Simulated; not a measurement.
`C[CH](C)[GaH2]` + `[AsH3]` → `[GaH2][AsH2]` + `CCC` at 600 K and 1 bar (ligand exchange at a Ga–C bond).

Calculated with an electronic-structure code (gas phase, PBE0-D4/def2-TZVP geometries, no zero-point term in ΔE). CBS: MP2 limit from def2 TZ/QZ plus the TZ coupled-cluster correction, frozen cores. For As, Ga outer-core shells are correlated without core-valence functions, which leaves a few kJ/mol of doubt a bond. Scalar relativity is left out up to krypton.

| species | CCSD(T)/CBS energy (Eh) | H − E (kJ/mol) | S (J/(mol·K)) |
| --- | --- | --- | --- |
| `C[CH](C)[GaH2]` | -2043.49535 | 341.7 | 446.6 |
| `[AsH3]` | -2236.79077 | 81.6 | 254.3 |
| `[GaH2][AsH2]` | -4161.33979 | 116.7 | 363.0 |
| `CCC` | -118.98051 | 315.9 | 335.6 |

H − E and S are ideal-gas, rigid-rotor, harmonic terms from PBE0-D4/def2-TZVP. 1 Eh = 2625.50 kJ/mol, R = 8.31446 J/(mol·K).

Question: By hand: ΔE, ΔH, ΔS and ΔG.

Answer: ΔE = (-4161.33979) + (-118.98051) − (-2043.49535) − (-2236.79077) = -0.03418 Eh = -89.7 kJ/mol. Δ(H − E) = 116.7 + 315.9 − 341.7 − 81.6 = 9.3, so ΔH = -80.4 kJ/mol. ΔS = 363.0 + 335.6 − 446.6 − 254.3 = -2.3 J/(mol·K). ΔG = -80.4 − 600 × (-2.3)/1000 = -79.0 kJ/mol.

Question: By hand: the equilibrium constant, and the temperature at which ΔG would vanish if ΔH and ΔS stayed fixed.

Answer: log₁₀ K = −ΔG/(RT ln 10) = 6.9. ΔG = 0 at ΔH/ΔS = 34957 K, far beyond where these terms or the molecules hold.

The number of gas molecules stays the same, so ΔS is small and ΔH decides. A doubt of 5 kJ/mol in ΔE shifts log₁₀ K by 0.4 here. Modes under 60 cm⁻¹, often nearly free rotors, make the harmonic entropy too high. These are equilibria of isolated gas molecules and say nothing of rates. Largest T1 diagnostic: 0.012 (customary marks: 0.02 for closed shells, 0.045 for open ones).

Wall-clock times of runs on species here (4 to 13 atoms): PBE0-D4/def2-TZVP relaxation (4 runs), 1.4 s to 1.8 min each; PBE0-D4/def2-TZVP vibrational analysis (4 runs), 4.7 s to 2.5 min each. They ran on 2 to 4 threads of AMD EPYC 7B13 or Arm Neoverse V2 (where recorded). Some hosts were shared, so the times are rough. The program was a development build.
